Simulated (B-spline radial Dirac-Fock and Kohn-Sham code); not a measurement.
**Photoabsorption cross section of Lr⁷⁺ by shell**

System: lawrencium as Lr⁷⁺, configuration [Rn] 5f10.

Input file task.json (cfg lists n, l and occupation; rrms is the nuclear radius in fm):

```json
{"items": [{
  "Z": 103,
  "q": 7,
  "cfg": [[1, 0, 2], [2, 0, 2], [2, 1, 6], [3, 0, 2], [3, 1, 6], [3, 2, 10], [4, 0, 2], [4, 1, 6], [4, 2, 10], [4, 3, 14], [5, 0, 2], [5, 1, 6], [5, 2, 10], [5, 3, 10], [6, 0, 2], [6, 1, 6]],
  "A": 266,
  "rrms": 5.9465,
  "do": ["binding", "quiet", "photo", "scan"],
  "hv": [48.7, 63.8, 72.0, 80.9, 111.0, 126.0, 130.0, 257.0, 597.0, 650.0, 736.0, 1770.0, 6010.0, 6700.0, 6960.0, 9760.0, 16800.0, 22000.0, 34400.0, 39300.0, 40700.0, 58600.0, 61500.0, 64700.0]
}]}
```

Command: `python xray_run.py task.json out`

Level of theory: Dirac-Hartree-Slater photoionisation with all multipoles and Dirac-Fock thresholds; a B-spline atomic structure program.

Computed thresholds (eV): K 153077.3, L1 30214.2, L2 29224.5, L3 22480.1, M1 8058.4, M2 7605.2, M3 5994.0, M4 5301.8, M5 5003.1, N1 2308.2, N2 2095.8, N3 1648.8, N4 1317.8, N5 1239.8, N6 802.5, N7 781.2, O1 640.5, O2 549.3, O3 431.5, O4 295.6, O5 277.8, O6 124.8, O7 121.6, P1 180.7, P2 147.3, P3 122.0.

```csv
photon energy (eV),total (b),K (%),L (%),M (%),N (%),O (%),P (%)
126,1.777e+07,–,–,–,–,98.2,1.8
130,1.584e+07,–,–,–,–,98.1,1.9
257,310300,–,–,–,–,36.3,63.7
597,911600,–,–,–,–,94.2,5.8
650,890400,–,–,–,–,94.7,5.3
736,796600,–,–,–,–,95.0,5.0
1770,1.488e+06,–,–,–,84.9,14.3,0.8
6010,340900,–,–,71.7,22.8,5.0,0.5
6700,259700,–,–,71.4,23.0,5.1,0.5
6960,235600,–,–,71.3,23.1,5.2,0.5
9760,111500,–,–,73.6,20.9,4.9,0.6
16800,28360,–,–,73.4,20.7,5.2,0.7
22000,14230,–,–,73.3,20.6,5.3,0.8
34400,16720,–,73.2,19.6,5.5,1.4,0.3
39300,11970,–,73.5,19.4,5.4,1.4,0.3
40700,10950,–,73.6,19.3,5.4,1.4,0.3
58600,4298,–,74.1,18.9,5.3,1.4,0.3
61500,3793,–,74.2,18.8,5.3,1.4,0.3
64700,3325,–,74.2,18.8,5.3,1.4,0.3
```

Run: 7.3 s of CPU time on 1 thread of Neoverse-V1 (shared host), peak memory 0.43 GiB.
